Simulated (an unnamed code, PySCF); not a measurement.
Energy difference R1 + R2 → P1 + P2, each structure at its B3LYP-D3(BJ)/def2-SVP stationary point, reached from a drawn start (curvature not checked).
P1: C4H12Si (SMILES C[Si](C)(C)C), charge 0, multiplicity 1.
R1, C3H9Si (SMILES C[Si](C)C) (charge 0, multiplicity 2, Z-matrix in Å and degrees):
```
Si
C 1 1.8958
H 2 1.1016 1 111.46
H 2 1.1016 3 108.00 1 122.74
H 2 1.1057 3 107.82 4 116.26
C 1 1.8958 2 110.01 3 -59.07
H 6 1.1016 1 111.46 2 179.64
H 6 1.1016 7 108.00 1 122.74
H 6 1.1057 7 107.82 8 116.26
C 1 1.8958 2 110.01 3 179.59
H 10 1.1016 1 111.45 2 -179.75
H 10 1.1016 11 108.00 1 -122.74
H 10 1.1057 11 107.82 12 -116.26
```
R2: C4H12Ti (SMILES [CH3][Ti]([CH3])([CH3])[CH3]), charge 0, multiplicity 1.
P2, C3H9Ti (SMILES [CH3][Ti]([CH3])[CH3]) (charge 0, multiplicity 2, Z-matrix in Å and degrees):
```
Ti
C 1 2.0881
H 2 1.1044 1 111.61
H 2 1.1044 3 108.98 1 -123.74
H 2 1.1091 3 108.13 4 -117.31
C 1 2.0881 2 116.46 3 10.64
H 6 1.1044 1 111.62 2 -132.87
H 6 1.1044 7 108.98 1 -123.73
H 6 1.1091 7 108.13 8 -117.31
C 1 2.0881 2 116.46 3 -132.85
H 10 1.1044 1 111.61 2 132.87
H 10 1.1044 11 108.98 1 123.73
H 10 1.1091 11 108.13 12 117.31
```

```
level                                                  reaction energy (kJ/mol)   cost
-----------------------------------------------------  ------------------------  -----
HF/def2-SVP                                                              -230.7      -
HF/def2-TZVPP                                                            -213.1      -
HF/def2-QZVPP                                                            -214.7      -
SVWN5/def2-TZVPP                                                          -96.6   ×0.7
PBE/def2-TZVPP                                                            -97.4     ×1
PBE-D3(BJ)/def2-TZVPP                                                     -95.4     ×1
PBE-D4/def2-TZVPP                                                         -95.9     ×1
BLYP/def2-TZVPP                                                           -97.8     ×1
BLYP-D3(BJ)/def2-TZVPP                                                    -92.8     ×1
BLYP-D4/def2-TZVPP                                                        -95.1     ×1
r2SCAN/def2-TZVPP                                                        -103.3     ×2
r2SCAN-D3(BJ)/def2-TZVPP                                                 -102.8     ×2
r2SCAN-D4/def2-TZVPP                                                     -102.9     ×2
B3LYP/def2-TZVPP                                                         -123.4     ×2
B3LYP-D3(BJ)/def2-TZVPP                                                  -119.2     ×2
B3LYP-D4/def2-TZVPP                                                      -121.1     ×2
PBE0/def2-TZVPP                                                          -128.4     ×2
PBE0-D3(BJ)/def2-TZVPP                                                   -126.5     ×2
PBE0-D4/def2-TZVPP                                                       -127.1     ×2
M06-2X/def2-TZVPP                                                        -146.6      -
wB97X-V/def2-TZVPP                                                       -145.4     ×4
wB97M-V/def2-TZVPP                                                       -149.1     ×5
MP2/def2-SVP                                                             -132.7      -
MP2/def2-TZVPP                                                           -130.6      -
MP2/def2-QZVPP                                                           -133.6     ×4
MP2/CBS(def2-TZVPP, def2-QZVPP)                                          -134.6      -
SCS-MP2/def2-SVP                                                         -135.6      -
SCS-MP2/def2-TZVPP                                                       -134.1      -
SCS-MP2/def2-QZVPP                                                       -137.2      -
CCSD/def2-SVP                                                            -160.4      -
CCSD/def2-TZVPP                                                          -160.5      -
CCSD(T)/def2-SVP                                                         -139.3     ×4
CCSD(T)/def2-TZVPP                                                       -140.3  ×200*
MP2/CBS(def2-TZVPP, def2-QZVPP) + ΔCCSD(T)/def2-TZVPP                    -144.3  ×200*
```

P less R. No zero-point or thermal terms; singlets are restricted closed shells; open shells are unrestricted; no spin–orbit coupling. The spin states of the d-block species are the ones drawn and need not be the lowest.

Frozen-core correlation throughout. CBS(a, b) extrapolates the correlation energy as X⁻³ and adds the Hartree–Fock energy of set b.

Codes used: unnamed code; PySCF for M06-2X and the D3/D4 terms. No computed number here is a measurement.

Costs are rough ratios of core time to PBE/def2-TZVPP (about 50 s over the structures, on one shared machine); a dash marks a level with no comparable run of its own. A star marks coupled-cluster runs past 200 virtual orbitals, where the program's memory plan changes under this machine's limit, so their costs aren't comparable with smaller runs.
